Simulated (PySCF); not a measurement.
FGe, charge +1, singlet, geometry from GFN2-xTB (a state made from the parent by changing its charge).

The PySCF input:
```python
from pyscf import gto, scf

mol = gto.M(
    atom='''
F    -0.000000   -0.000000   -1.329701
Ge    0.000000    0.000000    0.373978
''',
    basis='def2-svpd',
    charge=1,
    spin=0,
    verbose=4,
)

mf = scf.RHF(mol)
mf.kernel()
```

Problem. What does this run give for the number of basis functions, nuclear repulsion energy, total energy, HOMO-LUMO gap, HOMO energy?

Solution. 
| Item | Result |
|---|---|
| number of basis functions | 61 |
| nuclear repulsion energy | 89.4553 Eh |
| total energy | -2174.2068 Eh |
| HOMO-LUMO gap | 14.01 eV |
| HOMO energy | -20.75 eV |
